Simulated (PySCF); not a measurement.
Level of theory: PBE0-D4/def2-TZVP in PySCF. Gas-phase values, no solvent. One relaxed conformer stands for a flexible species; it need not be the lowest. Excitations are Tamm–Dancoff values on a coarser integration grid. The basis has no diffuse functions, so Rydberg states are missing or too high.

Reference species (SMILES): `[CH3][In]([CH3])[CH3]` (neutral, multiplicity 1).

```
Quantity           Result
---------------  --------
HOMO             -6.99 eV
S1–T1 gap (TDA)   0.25 eV
```

Changed species: `[CH3][In]([SH])[SH]` (S–In–S–H torsion 180°, S–In–S–H torsion 0°) (2 of 3 CH3 replaced by SH; the reference has 0 of 3 CH3 replaced by SH).

### Question
Predict the effect on the HOMO and S1–T1 gap (TDA).

### Answer
the HOMO drops by 0.24 eV, to -7.23 eV; the S1–T1 gap (TDA) rises by 0.08 eV, to 0.33 eV.
